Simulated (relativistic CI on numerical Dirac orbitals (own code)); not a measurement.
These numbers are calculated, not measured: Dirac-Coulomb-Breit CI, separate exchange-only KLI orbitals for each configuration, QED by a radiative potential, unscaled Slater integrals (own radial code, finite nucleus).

Configurations in the expansion (outside the closed core [Ar] 3d10 4s2): 4p⁶4d¹⁰4f¹⁴, 4p⁶4d¹⁰4f¹³5s, 4p⁶4d¹⁰4f¹²5s², 4p⁶4d¹⁰4f¹³5p, 4p⁶4d¹⁰4f¹²5s5p, 4p⁶4d¹⁰4f¹³5d, 4p⁶4d¹⁰4f¹²5p², 4p⁶4d¹⁰4f¹²5s5d, 4p⁶4d⁹4f¹⁴5s, 4p⁶4d⁹4f¹³5s², 4p⁶4d¹⁰4f¹²5p5d, 4p⁶4d¹⁰4f¹³5f, 4p⁶4d⁹4f¹³5s5p, 4p⁶4d⁹4f¹⁴5p, 4p⁶4d¹⁰4f¹³6s, 4p⁶4d¹⁰4f¹²5d², 4p⁶4d¹⁰4f¹³5g, 4p⁶4d⁹4f¹³5p², 4p⁶4d⁹4f¹³5s5d, 4p⁶4d¹⁰4f¹³6p, 4p⁶4d⁸4f¹⁴5s², 4p⁶4d⁹4f¹⁴5d, 4p⁵4d¹⁰4f¹³5s², 4p⁶4d¹⁰4f¹³6d, 4p⁶4d⁹4f¹³5p5d, 4p⁵4d¹⁰4f¹⁴5s, 4p⁶4d⁸4f¹⁴5s5p, 4p⁶4d¹⁰4f¹³6f, 4p⁵4d¹⁰4f¹³5s5p, 4p⁶4d¹⁰4f¹³7s, 4p⁶4d⁹4f¹⁴5f, 4p⁶4d⁹4f¹³5d², 4p⁶4d¹⁰4f¹³7p, 4p⁶4d⁸4f¹⁴5p², 4p⁶4d⁸4f¹⁴5s5d, 4p⁵4d¹⁰4f¹³5p². Levels of other configurations are missing.

At this charge energies of transitions that change n are usually good to better than 1 %, and those within a shell (Δn = 0) to a few per cent.

Outline of the computed level scheme of Fm XLI. Lowest level of each configuration: 4p⁶4d¹⁰4f¹⁴ ¹S0 at 0.000 eV; 4p⁶4d¹⁰4f¹³5s ³F°4 at 259.867 eV; 4p⁶4d¹⁰4f¹³5p ³D3 at 346.179 eV; 4p⁶4d¹⁰4f¹²5s² ³H6 at 530.034 eV; 4p⁶4d¹⁰4f¹²5s5p ⁵G°6 at 606.473 eV; 4p⁶4d¹⁰4f¹³5d ³P°2 at 608.646 eV.

Some strong electric-dipole decays among the lowest 45 levels: 4p⁶4d¹⁰4f¹³5d ³H°5 → 4p⁶4d¹⁰4f¹³5p ³G4 (1.8e+12 s⁻¹); 4p⁶4d¹⁰4f¹³5d ³P°2 → 4p⁶4d¹⁰4f¹³5p ³D3 (1.7e+12 s⁻¹); 4p⁶4d¹⁰4f¹³5d ³F°3 → 4p⁶4d¹⁰4f¹³5p ³D3 (1.4e+12 s⁻¹); 4p⁶4d¹⁰4f¹³5d ³G°4 → 4p⁶4d¹⁰4f¹³5p ³G4 (1.1e+12 s⁻¹); 4p⁶4d¹⁰4f¹³5p ³G5 → 4p⁶4d¹⁰4f¹³5s ³F°4 (9.9e+11 s⁻¹); 4p⁶4d¹⁰4f¹³5p ³G4 → 4p⁶4d¹⁰4f¹³5s ³F°3 (9.8e+11 s⁻¹); 4p⁶4d¹⁰4f¹³5p ³D1 → 4p⁶4d¹⁰4f¹³5s ³F°2 (9.3e+11 s⁻¹); 4p⁶4d¹⁰4f¹³5p ¹D2 → 4p⁶4d¹⁰4f¹³5s ¹F°3 (9.3e+11 s⁻¹).

LS names give the leading component of a level, which can be under half, so a name can repeat, a term be missing and a line seem to break the LS rules.

The calculation behind this took 7 s (wall time) on one thread (processor not recorded).
